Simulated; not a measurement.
All-electron atom: the caesium ion Cs4+ in [Kr] 4d10 5s2 5p2.75 6s0.25 (fractional occupations, a model configuration).

Calculated with a radial shooting solver on a logarithmic mesh with Libxc functionals: Dirac Kohn-Sham, PBEsol, spin-unpolarised, spherical densities, point nucleus; open shells fill j = l - 1/2 first.

Energy parts (eV):
total: -211788.36
kinetic: 225547.32
electron-nucleus: -512869.00
Hartree: 80651.29
exchange-correlation: -5117.97

Orbitals (lengths in bohr, moments of r in powers of bohr; <r^-3> diverges for s and p1/2):
orbital,occ.,eigenvalue (eV),<r^4>,<r^-3>
1s1/2,2,-35800.39,2.248e-06,-
2s1/2,2,-5651.943,0.0003772,-
2p1/2,2,-5320.451,0.0002393,-
2p3/2,4,-4968.412,0.0002915,5921
3s1/2,2,-1210.367,0.01587,-
3p1/2,2,-1071.878,0.01498,-
3p3/2,4,-1004.414,0.01741,1162
3d3/2,4,-760.9011,0.01381,187.9
3d5/2,6,-746.5711,0.01447,172.6
4s1/2,2,-264.1392,0.4330,-
4p1/2,2,-214.3993,0.5235,-
4p3/2,4,-200.5530,0.6073,239.0
4d3/2,4,-119.5565,1.036,30.94
4d5/2,6,-117.2444,1.086,28.18
5s1/2,2,-66.8264,12.72,-
5p1/2,2,-53.1876,19.33,-
5p3/2,0.75,-50.9793,22.02,38.30
5d3/2,0,-31.7816,61.58,3.829
5d5/2,0,-31.4963,63.70,3.517
6s1/2,0.25,-27.0807,220.0,-
6p1/2,0,-22.7466,343.1,-
6p3/2,0,-22.1509,378.0,10.42

The highest occupied level is 6s1/2 at -27.081 eV. The configuration is held as typed, so some empty levels lie below it. Summed over all electrons, <r^2> = 34.01 bohr^2, which gives a Langevin (diamagnetic) susceptibility term of -26.9 x 10^-6 cm^3/mol.

The run behind this needed 0.21 s (wall time) on one thread (processor not recorded).
